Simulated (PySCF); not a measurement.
C3H9O2Si, charge +1, singlet, at a GFN2-xTB geometry (a state made from the parent by changing its charge). Base run: B3LYP/STO-3G run with PySCF.

Geometry (Å):
```xyz
15

C     -2.4427    -1.0881     0.0396
O     -1.0605    -0.7719    -0.0206
Si    -0.0131     0.3941     0.0450
C     -0.2651     2.2295     0.2667
O      1.4886    -0.0033    -0.0954
C      2.3969    -1.0791    -0.2780
H     -3.0100    -0.4620    -0.6471
H     -2.5439    -2.1341    -0.2476
H     -2.8100    -0.9505     1.0558
H      0.0872     2.7820    -0.6048
H     -1.3134     2.4818     0.4219
H      0.3013     2.6020     1.1205
H      3.1095    -1.0542     0.5459
H      2.9217    -0.9177    -1.2193
H      1.8823    -2.0371    -0.2977
```
Charge +1, spin multiplicity 1.
All else is at PySCF's defaults.

Each row names what was changed in the base input (with any setting that the change needs).

```csv
change,basis functions,E (Eh),HOMO (eV),HOMO-LUMO gap (eV)
base,43,-552.64844,-10.81,7.12
basis = x2c-SVPall; relativity = none,133,-559.14664,-13.54,7.45
basis = ANO-RCC-VDZP; relativity = none,133,-559.46662,-13.61,7.43
basis = x2c-SVPall; relativity = spin-free X2C; nucleus = Gaussian (with nucmod='G'),133,-559.94979,-13.52,7.44
basis = ANO-RCC-VDZP; relativity = spin-free X2C,133,-560.37064,-13.60,7.43
basis = jorge-DZP-DKH; relativity = spin-free X2C,144,-560.27459,-13.50,7.35
basis = x2c-SVPall; relativity = spin-free X2C,133,-559.94999,-13.52,7.44
basis = jorge-DZP-DKH; relativity = spin-free X2C; nucleus = Gaussian (with nucmod='G'),144,-560.27438,-13.50,7.35
basis = ANO-RCC-VDZP; relativity = spin-free X2C; nucleus = Gaussian (with nucmod='G'),133,-560.37042,-13.60,7.43
basis = jorge-DZP-DKH; relativity = none,144,-559.43386,-13.51,7.35
```

Total energies compare only within one method and basis.

Basis sets contracted for a relativistic Hamiltonian are a mismatch without it, so the rows without relativity aren't non-relativistic limits. No row has spin-orbit coupling; sets with core potentials leave out the core electrons.
